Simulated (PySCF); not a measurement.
Intended: CH2N, charge -1, singlet, geometry from GFN2-xTB (a state made from the parent by changing its charge), CASSCF(2,3)/cc-pVDZ in PySCF.

Input for PySCF:
```python
from pyscf import gto, scf, mcscf
import numpy

mol = gto.M(
    atom='''
C    -0.454894    0.087261    0.011128
N     0.725526   -0.139175   -0.017748
H    -1.352104   -0.704724    0.068167
H    -0.997213    1.155387   -0.010697
''',
    basis='cc-pvdz',
    charge=-1,
    spin=0,
    verbose=4,
)

mf = scf.RHF(mol)
mf.kernel()
mc = mcscf.CASSCF(mf, 3, 3)
mc.fix_spin_(ss=0.0)
mc.kernel()
occ = numpy.linalg.eigvalsh(mc.fcisolver.make_rdm1(mc.ci, mc.ncas, mc.nelecas))[::-1]
ss = mc.fcisolver.spin_square(mc.ci, mc.ncas, mc.nelecas)[0]
print('natural occupations', occ.round(4), ' <S^2>', round(ss, 4))
```

Output, abridged:

```
initial guess = minao
damping factor = 0
level_shift factor = 0
DIIS = <class 'pyscf.scf.diis.CDIIS'>
diis_start_cycle = 1
diis_space = 8
diis_damp = 0
SCF conv_tol = 1e-09
SCF conv_tol_grad = None
SCF max_cycles = 50
direct_scf = True
direct_scf_tol = 1e-13
Set gradient conv threshold to 3.16228e-05
Initial guess from minao.
init E= -93.3707685432392
  HOMO = -0.166155155234355  LUMO = 0.0679049355705881  gap/eV = 6.36910
cycle= 1 E= -93.2831224709581  delta_E= 0.0876  |g|= 0.558  |ddm|= 1.91
  HOMO = 0.0806693847080155  LUMO = 0.378187706618807  gap/eV = 8.09589
cycle= 2 E= -93.3255025254481  delta_E= -0.0424  |g|= 0.456  |ddm|= 1.18
  HOMO = -0.0066772467109657  LUMO = 0.406463146278565  gap/eV = 11.24212
cycle= 3 E= -93.3712012643549  delta_E= -0.0457  |g|= 0.0463  |ddm|= 0.465
  HOMO = -0.0220324826777514  LUMO = 0.40671148266904  gap/eV = 11.66672
cycle= 4 E= -93.3729454559391  delta_E= -0.00174  |g|= 0.0216  |ddm|= 0.0974
  HOMO = -0.0211337868785808  LUMO = 0.409192456959908  gap/eV = 11.70977
cycle= 5 E= -93.3732683350101  delta_E= -0.000323  |g|= 0.00957  |ddm|= 0.0401
  HOMO = -0.0237388773331766  LUMO = 0.409523526667844  gap/eV = 11.78967
cycle= 6 E= -93.3733759886032  delta_E= -0.000108  |g|= 0.00285  |ddm|= 0.0414
  HOMO = -0.0241904283781902  LUMO = 0.40987210150131  gap/eV = 11.81144
cycle= 7 E= -93.3733837828445  delta_E= -7.79e-06  |g|= 0.000515  |ddm|= 0.0137
  HOMO = -0.024295004074526  LUMO = 0.409936426827739  gap/eV = 11.81604
cycle= 8 E= -93.3733840943413  delta_E= -3.11e-07  |g|= 0.000137  |ddm|= 0.00314
  HOMO = -0.0243058875626132  LUMO = 0.409933328692201  gap/eV = 11.81625
cycle= 9 E= -93.3733841058267  delta_E= -1.15e-08  |g|= 1.7e-05  |ddm|= 0.000586
  HOMO = -0.0243053802323359  LUMO = 0.409935022253376  gap/eV = 11.81628
cycle= 10 E= -93.373384105966  delta_E= -1.39e-10  |g|= 1.95e-06  |ddm|= 6.31e-05
  HOMO = -0.0243053826410722  LUMO = 0.409935123497453  gap/eV = 11.81629
Extra cycle  E= -93.3733841059676  delta_E= -1.65e-12  |g|= 6.4e-07  |ddm|= 5.26e-06
converged SCF energy = -93.3733841059676
Traceback (most recent call last):
  File "input.py", line 21, in <module>
  File "site-packages/pyscf/mcscf/mc1step.py", line 870, in kernel
  File "site-packages/pyscf/mcscf/casci.py", line 875, in check_sanity
  File "site-packages/pyscf/mcscf/casci.py", line 825, in ncore
AssertionError
```

Question: What went wrong, and how is it mended?

Answer: The active electrons leave an odd number for the core. The run stops with an error: `AssertionError`. Mend: 2 active electrons.
```diff
 mf.kernel()
-mc = mcscf.CASSCF(mf, 3, 3)
+mc = mcscf.CASSCF(mf, 3, 2)
 mc.fix_spin_(ss=0.0)
```
The mended run converges to -93.39570 Eh.
